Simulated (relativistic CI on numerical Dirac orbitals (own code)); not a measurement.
**Bk⁷⁸⁺: computed level list**

These numbers are calculated, not measured: Dirac-Coulomb-Breit CI, separate exchange-only KLI orbitals for each configuration, QED by a radiative potential, unscaled Slater integrals (own radial code, finite nucleus).

Configuration list (outside the closed core [Ne]): 3s²3p⁶3d, 3s²3p⁵3d², 3s3p⁶3d², 3s²3p⁶4s, 3s²3p⁶4p, 3s²3p⁶4d, 3s²3p⁵3d4s, 3s²3p⁶4f, 3s²3p⁵3d4p, 3s²3p⁵3d4d, 3s²3p⁵3d4f, 3s3p⁶3d4s, 3s²3p⁶5s, 3s3p⁶3d4p, 3p⁶3d²4p, 3s²3p⁶5p, 3s²3p⁶5d, 3s²3p⁶5f, 3s3p⁶3d4d, 3s²3p⁶5g, 3s3p⁶3d4f, 3p⁶3d³, 3p⁵3d⁴, 3p⁵3d³4s, 3p⁶3d²4s, 3p⁵3d²4s², 3p⁶3d²4d, 3p⁵3d³4d, 3p⁵3d²4s4d. Double excitations out of closed p, d and f shells are left out; levels of such configurations are missing from the list, as are those of other unlisted configurations, and high levels can miss mixing partners. These lack a partner that the ground configuration has and come out too high: 3s²3p⁵3d4p, 3s²3p⁵3d4f.

The lowest level is 3s²3p⁶3d ²D3/2, with 100 % of that term; Hund's rules for 3s²3p⁶3d give ²D with J = 3/2, in agreement.

| No. | Configuration | Term | J | E (10³ cm⁻¹) | % | Next component (%) | jj configuration (%) |
| --- | --- | --- | --- | --- | --- | --- | --- |
| 1 | 3s²3p⁶3d | ²D | 3/2 | 0.0 | 100 |  | 3d3/2 (100) |
| 2 | 3s²3p⁶3d | ²D | 5/2 | 2190.8 | 100 |  | 3d5/2 (100) |
| 3 | 3s²3p⁵3d² | ⁴D° | 3/2 | 2936.0 | 34 | 27 ⁴F° | 3p3/2^3 3d3/2^2 (100) |
| 4 | 3s²3p⁵3d² | ⁴D° | 1/2 | 2990.8 | 76 | 22 ²P° | 3p3/2^3 3d3/2^2 (98) |
| 5 | 3s²3p⁵3d² | ⁴F° | 5/2 | 3016.1 | 31 | 24 ²D° | 3p3/2^3 3d3/2^2 (99) |
| 6 | 3s²3p⁵3d² | ²G° | 7/2 | 3026.8 | 36 | 28 ²F° | 3p3/2^3 3d3/2^2 (100) |
| 7 | 3s²3p⁵3d² | ²P° | 3/2 | 3321.9 | 37 | 18 ⁴P° | 3p3/2^3 3d3/2^2 (99) |
| 8 | 3s²3p⁵3d² | ⁴D° | 5/2 | 5052.1 | 48 | 23 ²F° | 3p3/2^3 3d3/2 3d5/2 (100) |
| 9 | 3s²3p⁵3d² | ⁴G° | 9/2 | 5088.5 | 69 | 21 ²G° | 3p3/2^3 3d3/2 3d5/2 (100) |
| 10 | 3s²3p⁵3d² | ⁴F° | 7/2 | 5137.8 | 49 | 24 ⁴D° | 3p3/2^3 3d3/2 3d5/2 (99) |
| 11 | 3s²3p⁵3d² | ⁴D° | 3/2 | 5192.3 | 49 | 33 ²D° | 3p3/2^3 3d3/2 3d5/2 (99) |
| 12 | 3s²3p⁵3d² | ⁴P° | 5/2 | 5206.7 | 40 | 29 ²F° | 3p3/2^3 3d3/2 3d5/2 (100) |
| 13 | 3s²3p⁵3d² | ²H° | 11/2 | 5207.5 | 76 | 24 ⁴G° | 3p3/2^3 3d3/2 3d5/2 (100) |
| 14 | 3s²3p⁵3d² | ²G° | 7/2 | 5232.3 | 42 | 30 ²F° | 3p3/2^3 3d3/2 3d5/2 (100) |
| 15 | 3s²3p⁵3d² | ²S° | 1/2 | 5320.4 | 36 | 29 ⁴P° | 3p3/2^3 3d3/2 3d5/2 (100) |
| 16 | 3s²3p⁵3d² | ²F° | 7/2 | 5365.6 | 36 | 34 ²G° | 3p3/2^3 3d3/2 3d5/2 (100) |
| 17 | 3s²3p⁵3d² | ⁴D° | 5/2 | 5387.3 | 50 | 38 ²D° | 3p3/2^3 3d3/2 3d5/2 (100) |
| 18 | 3s²3p⁵3d² | ²G° | 9/2 | 5415.9 | 65 | 21 ²H° | 3p3/2^3 3d3/2 3d5/2 (100) |
| 19 | 3s²3p⁵3d² | ⁴S° | 3/2 | 5435.3 | 38 | 29 ²D° | 3p3/2^3 3d3/2 3d5/2 (100) |
| 20 | 3s²3p⁵3d² | ²D° | 3/2 | 5647.1 | 47 | 23 ⁴F° | 3p3/2^3 3d3/2 3d5/2 (99) |
| 21 | 3s²3p⁵3d² | ²F° | 5/2 | 5707.9 | 81 | 12 ²D° | 3p3/2^3 3d3/2 3d5/2 (99) |
| 22 | 3s²3p⁵3d² | ²P° | 1/2 | 5773.5 | 74 | 20 ⁴D° | 3p3/2^3 3d3/2 3d5/2 (98) |
| 23 | 3s²3p⁵3d² | ⁴G° | 11/2 | 7265.9 | 76 | 24 ²H° | 3p3/2^3 3d5/2^2 (100) |
| 24 | 3s²3p⁵3d² | ²D° | 5/2 | 7371.3 | 53 | 19 ²F° | 3p3/2^3 3d5/2^2 (100) |
| 25 | 3s²3p⁵3d² | ⁴F° | 9/2 | 7391.7 | 52 | 41 ²G° | 3p3/2^3 3d5/2^2 (100) |
| 26 | 3s²3p⁵3d² | ²F° | 7/2 | 7437.6 | 51 | 41 ⁴D° | 3p3/2^3 3d5/2^2 (100) |
| 27 | 3s²3p⁵3d² | ²P° | 1/2 | 7527.5 | 60 | 26 ²S° | 3p3/2^3 3d5/2^2 (100) |
| 28 | 3s²3p⁵3d² | ²F° | 7/2 | 7687.3 | 47 | 32 ⁴D° | 3p3/2^3 3d5/2^2 (99) |
| 29 | 3s²3p⁵3d² | ²P° | 3/2 | 7799.5 | 51 | 27 ²D° | 3p3/2^3 3d5/2^2 (100) |
| 30 | 3s²3p⁵3d² | ²D° | 5/2 | 7916.5 | 58 | 15 ²F° | 3p3/2^3 3d5/2^2 (99) |

Energies count from the lowest computed level; ° marks odd parity. Filled j subshells are mostly left out of the jj labels.

The mean weight of the leading LS term, summed over parents, in these 30 levels is 55 %, and that of the leading jj configuration (from the same eigenvectors) 100 %, so jj coupling describes them better and the LS labels are nominal.

At this charge energies of transitions that change n are usually good to better than 1 %, and those within a shell (Δn = 0) to a few per cent.

LS names give the leading component of a level, which can be under half, so a name can repeat, a term be missing and a line seem to break the LS rules.

The run behind this needed 3.3 s of wall time on one thread of Arm Neoverse V1. The host was shared with other jobs, which can slow a run.
